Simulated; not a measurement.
Species: Am79+. Configuration: [Ne] 3s2 3p4 (the NIST ground configuration).

Method: Dirac Kohn-Sham, exchange-only PBE, spin-unpolarised, spherical densities, finite nucleus; open shells fill j = l - 1/2 first; Fermi nuclear charge, rms radius 5.9048 fm; computed with a radial shooting solver on a logarithmic mesh with Libxc functionals.

Energy parts (hartree):
| part | energy |
|---|---|
| total | -22290.9974 |
| kinetic | 29399.9742 |
| electron-nucleus | -53277.0024 |
| Hartree | 1824.7801 |
| exchange | -238.7493 |

Orbitals (lengths in bohr, moments of r in powers of bohr):
orbital  occ.  eigenvalue (hartree)      <r>
1s1/2       2             -4868.825  0.01301
2s1/2       2             -1131.710  0.05332
2p1/2       2             -1105.766  0.04293
2p3/2       4             -937.4691  0.05327
3s1/2       2             -450.5668   0.1318
3p1/2       2             -440.8440   0.1226
3p3/2       2             -395.3895   0.1383

The highest occupied level is 3p3/2 at -10759.1 eV. For comparison, the ionisation energy in NIST's Atomic Spectra Database is 10830 eV (theoretical). In exact Kohn-Sham theory the highest level is minus the ionisation energy; the functional's error, spin-orbit coupling or QED terms that a run lacks, the filling of open shells and the uncertainty of a tabulated value can all part the two. The density falls to 0.001 e/bohr^3 at r = 0.43 bohr. The electron density at the nucleus is 7.843e+06 e/bohr^3.

Beside tabulated values, note that spin-unpolarised runs miss the spin-polarisation part of the exchange energy of open shells.

Cost: the run behind this took 0.05 s of wall time on one thread (processor not recorded).
